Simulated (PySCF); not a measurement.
# [Tb(CO3)]+ at several levels of theory

Computed with PySCF 2.14.0 (density fitting, no spin-orbit coupling) at the geometry relaxed with PBE0:

```xyz
5
[Tb(CO3)]+ (singlet in the valence; each metal's 4f electrons, 8 of them, lie in its core potential, out of spins and levels)
Tb    0.0000    0.0000   -0.4192
O     1.0994    0.0000    1.2708
O    -1.0994    0.0000    1.2708
C     0.0000    0.0000    2.1050
O     0.0000    0.0000    3.2781
```

```tsv
level	basis	state	HOMO (eV)	gap (eV)	charge on Tb1 (e)	population of f-type functions on Tb1 (polarisation alone where 4f lies in the core)	dipole about the centre of mass (D)	largest force component (eV/Å)
PBE0	Tb lcecp-1-SVP with ECP54, O def2-SVP, C def2-SVP	singlet	-12.55	4.32	1.48	0.07	10.61	0.01
TPSSh	the same	singlet	-11.63	3.20	1.46	0.07	10.30	0.72
PBE0	Tb lcecp-1-TZVP with ECP54, O def2-TZVP, C def2-TZVP	singlet	-12.49	4.35	1.72	0.07	10.81	0.44
```

In the lcecp rows the 4f levels are missing from HOMO and gap, and the state counts the valence alone.

Charges are Mulliken's, which hang on the basis. The relaxation used the grid (50, 194), these runs (75, 302) or, all-electron (x2c bases, spin-free X2C Hamiltonian), (99, 590).

What does CAM-B3LYP with Tb lcecp-1-SVP with ECP54, O def2-SVP, C def2-SVP give here?

state singlet, HOMO (eV) -13.89, gap (eV) 6.37, charge on Tb1 (e) 1.48, population of f-type functions on Tb1 (polarisation alone where 4f lies in the core) 0.08, dipole about the centre of mass (D) 10.89, largest force component (eV/Å) 0.36. Time: 4.5 s on 2 threads of Arm Neoverse V1 (shared host), from an already converged density.

In the first row's basis the gap widens with exact exchange: 3.2 to 4.3 eV for TPSSh, PBE0 (a fixed share); 6.4 eV for CAM-B3LYP (rising or full at long range).

An lcecp potential fixes the number of 4f electrons, so in runs with it no electron can move into or out of that shell.
